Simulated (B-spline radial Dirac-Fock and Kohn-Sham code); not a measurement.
## Atomic SCF run for Cf³⁺

ΔSCF core binding energies without Breit or QED terms, calculated with a radial atomic solver. Keys: rel is the Hamiltonian (dirac, or spin-free x2c and nr, where L3 and M5 stand for the whole 2p and 3d shells), method is hf or an exchange,correlation pair (spin-unpolarised, also for the hole states), nuc the nuclear model, radius_factor scales its radius, rmax is the box in bohr, h the logarithmic mesh step, order the B-spline order, points the quadrature points per cell, c_factor scales the speed of light, and damp, ndamp, maxit and tol steer the iteration. The run stops when the commutator error falls below 10·tol·max(1, Z/10), or the numerical noise floor, and the energy has settled to about 1e-8 Ha; the virial ratio is −V/T.

Input (task.json):

```json
{"items": [{"Z": 98, "q": 3, "cfg": [[1, 0, 2], [2, 0, 2], [2, 1, 6], [3, 0, 2], [3, 1, 6], [3, 2, 10], [4, 0, 2], [4, 1, 6], [4, 2, 10], [4, 3, 14], [5, 0, 2], [5, 1, 6], [5, 2, 10], [5, 3, 9], [6, 0, 2], [6, 1, 6]], "A": 251, "rrms": 5.8435, "do": "settings", "holes": ["K", "L3", "M5"],
  "settings": [{"rel": "dirac", "method": "hf", "nuc": "fermi", "radius_factor": 1.0, "rmax": 60.0, "h": 0.22, "order": 8, "points": 10, "c_factor": 1.0, "maxit": 60, "damp": 0.8, "ndamp": 3, "tol": 1e-08}]}]}
```

Command: `python xray2_run.py task.json out`

Ground-state iterations:

```
iter   energy (Ha)        error
   1   -33031.13445402  3.56e+00
   2   -33048.06230166  6.78e-01
   3   -33052.67707058  4.83e-01
   4   -33055.20145595  3.36e-01
   5   -33053.76667300  3.14e-01
   6   -33057.95196905  3.12e-02
   7   -33057.97172183  1.17e-02
   8   -33057.97534519  1.12e-03
   9   -33057.97538921  3.80e-04
  10   -33057.97539372  2.89e-05
  11   -33057.97539375  1.22e-06
  12   -33057.97539375  1.36e-07
```

The ground state converged in 12 iterations, with total energy -33057.97539 Ha, virial ratio 1.78840 and highest orbital energy -39.40 eV. ΔSCF binding energies: K (1s) 135893.4 eV, L3 (2p3/2) 20014.5 eV, M5 (3d5/2) 4293.5 eV.
